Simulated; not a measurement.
All-electron atom: Pa87+ in [He] 2s2. Calculated with a radial shooting solver on a logarithmic mesh with Libxc functionals: scalar-relativistic Kohn-Sham, PBE, spin-unpolarised, spherical densities, point nucleus.

Normalised radial functions P(r) = r R(r), r in bohr:

r	1s
0.0007966	2.5581
0.0008769	2.7284
0.0009653	2.9079
0.001054	3.0806
0.00116	3.2780
0.001277	3.4846
0.001395	3.6820
0.001535	3.9057
0.001676	4.1180
0.001845	4.3570
0.002031	4.6028
0.002218	4.8330
0.002442	5.0883
0.002688	5.3461
0.002935	5.5829
0.00323	5.8395
0.003528	6.0707
0.003883	6.3155
0.004274	6.5489
0.004668	6.7493
0.005138	6.9489
0.00561	7.1103
0.006176	7.2580
0.006798	7.3708
0.007423	7.4386
0.008171	7.4689
0.008995	7.4485
0.009822	7.3812
0.01081	7.2513
0.01181	7.0782
0.013	6.8294
0.01431	6.5185
0.01562	6.1812
0.0172	5.7608
0.01893	5.2929
0.02067	4.8304
0.02275	4.3003
0.02484	3.8021
0.02735	3.2590
0.0301	2.7308
0.03287	2.2720
0.03618	1.8109
0.03951	1.4327
0.04349	1.0752
0.04788	0.7784
0.05228	0.5590
0.05755	0.3737
0.06335	0.2382
0.06917	0.1505
0.07614	0.0863
0.08315	0.0491
0.09153	0.0248
0.1007	0.0116
0.11	0.0054
0.1211	0.0021
0.1333	0.0008
0.1456	0.0003
0.1602	0.0001
0.175	0.0000
0.1926	0.0000

1s: eigenvalue -125135 eV, 0 radial nodes, <r> = 0.0138 bohr, 90 % of the charge inside 0.0255 bohr.

The calculation behind this took 0.03 s on one thread (processor not recorded).
